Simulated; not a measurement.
Species: the thorium anion Th0.25-. Configuration: [Rn] 7s2 6d(up 2, down 0.25) (fractional occupations, a model configuration). All-electron calculation, scalar-relativistic Kohn-Sham, BLYP, spin-polarised, spherical densities, finite nucleus; Fermi nuclear charge, rms radius 5.7848 fm. Program: a radial shooting solver on a logarithmic mesh with Libxc functionals.

Normalised radial functions P(r) = r R(r), r in bohr:

r,7s up,6d down
0.001473,0.0265,0.0000
0.002381,0.0342,0.0001
0.003848,0.0409,0.0002
0.006219,0.0422,0.0007
0.01013,0.0303,0.0026
0.01637,-0.0020,0.0084
0.02646,-0.0473,0.0248
0.0431,-0.0607,0.0621
0.06965,0.0140,0.1115
0.1126,0.0907,0.1019
0.1819,-0.0325,-0.0539
0.2963,-0.1064,-0.1683
0.4789,0.1497,0.0786
0.774,0.0198,0.2663
1.261,-0.2818,-0.1286
2.038,0.1433,-0.5546
3.293,0.5625,-0.5228
5.322,0.3877,-0.2753
8.669,0.0947,-0.0820
14.01,0.0071,-0.0121

7s up: eigenvalue -3.170 eV, 6 radial nodes at r = 0.0160, 0.0655, 0.168, 0.370, 0.791, 1.82 bohr, <r> = 4.14 bohr, 90 % of the charge inside 6.08 bohr. 6d down: eigenvalue -1.151 eV, 3 radial nodes at r = 0.160, 0.430, 1.13 bohr, <r> = 3.37 bohr, 90 % of the charge inside 5.40 bohr.

Time and hardware: the calculation behind this took 0.36 s (wall time) on one thread (processor not recorded).
